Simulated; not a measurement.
Er4+, 64 electrons, occupied as [Xe] 4f9.5 6p0.5 (fractional occupations, a model configuration).

Calculated with a radial shooting solver on a logarithmic mesh with Libxc functionals: scalar-relativistic Kohn-Sham, r2SCAN, spin-polarised, spherical densities, finite nucleus; open shells are filled with parallel spins first (spin-orbit coupling, left out, can overturn this in heavy ions); meta-GGA in the generalised Kohn-Sham scheme; Fermi nuclear charge, rms radius 5.2516 fm.

Energy parts (hartree):
| part | energy |
|---|---|
| total | -13082.7037 |
| kinetic | 14182.8242 |
| electron-nucleus | -31963.8077 |
| Hartree | 4974.2894 |
| exchange-correlation | -276.0095 |

Orbitals (lengths in bohr, moments of r in powers of bohr):
[
 {"orbital": "1s up", "occ.": "1", "eigenvalue (hartree)": "-2113.284", "<r>": "0.02037"},
 {"orbital": "1s down", "occ.": "1", "eigenvalue (hartree)": "-2113.283", "<r>": "0.02037"},
 {"orbital": "2s up", "occ.": "1", "eigenvalue (hartree)": "-357.8018", "<r>": "0.08645"},
 {"orbital": "2s down", "occ.": "1", "eigenvalue (hartree)": "-357.8014", "<r>": "0.08645"},
 {"orbital": "2p up", "occ.": "3", "eigenvalue (hartree)": "-316.6093", "<r>": "0.07673"},
 {"orbital": "2p down", "occ.": "3", "eigenvalue (hartree)": "-316.6082", "<r>": "0.07673"},
 {"orbital": "3s up", "occ.": "1", "eigenvalue (hartree)": "-82.39508", "<r>": "0.2251"},
 {"orbital": "3s down", "occ.": "1", "eigenvalue (hartree)": "-82.29115", "<r>": "0.2250"},
 {"orbital": "3p up", "occ.": "3", "eigenvalue (hartree)": "-69.80228", "<r>": "0.2244"},
 {"orbital": "3p down", "occ.": "3", "eigenvalue (hartree)": "-69.69818", "<r>": "0.2242"},
 {"orbital": "3d up", "occ.": "5", "eigenvalue (hartree)": "-54.01206", "<r>": "0.2040"},
 {"orbital": "3d down", "occ.": "5", "eigenvalue (hartree)": "-53.93197", "<r>": "0.2037"},
 {"orbital": "4s up", "occ.": "1", "eigenvalue (hartree)": "-18.37567", "<r>": "0.5067"},
 {"orbital": "4s down", "occ.": "1", "eigenvalue (hartree)": "-18.15925", "<r>": "0.5069"},
 {"orbital": "4p up", "occ.": "3", "eigenvalue (hartree)": "-14.19715", "<r>": "0.5364"},
 {"orbital": "4p down", "occ.": "3", "eigenvalue (hartree)": "-13.98285", "<r>": "0.5367"},
 {"orbital": "4d up", "occ.": "5", "eigenvalue (hartree)": "-8.57273", "<r>": "0.5777"},
 {"orbital": "4d down", "occ.": "5", "eigenvalue (hartree)": "-8.35968", "<r>": "0.5789"},
 {"orbital": "5s up", "occ.": "1", "eigenvalue (hartree)": "-3.91502", "<r>": "1.186"},
 {"orbital": "5s down", "occ.": "1", "eigenvalue (hartree)": "-3.82646", "<r>": "1.203"},
 {"orbital": "5p up", "occ.": "3", "eigenvalue (hartree)": "-2.83581", "<r>": "1.350"},
 {"orbital": "5p down", "occ.": "3", "eigenvalue (hartree)": "-2.77451", "<r>": "1.368"},
 {"orbital": "4f up", "occ.": "7", "eigenvalue (hartree)": "-2.39293", "<r>": "0.7047"},
 {"orbital": "4f down", "occ.": "2.5", "eigenvalue (hartree)": "-2.19354", "<r>": "0.7207"},
 {"orbital": "6p up", "occ.": "0.5", "eigenvalue (hartree)": "-1.03004", "<r>": "3.161"}
]

The highest occupied level is 6p up at -28.029 eV. The spin density at the nucleus is 8.64 e/bohr^3 (1s -0.10, 2s -0.69, 3s -20.18, 4s 6.56, 5s 23.05). Spin moment in Bohr magnetons: 5. Summed over all electrons, <r^2> = 34.60 bohr^2, which gives a Langevin (diamagnetic) susceptibility term of -27.4 x 10^-6 cm^3/mol.

Timing: the calculation behind this needed 0.21 s of wall time on one thread (processor not recorded).
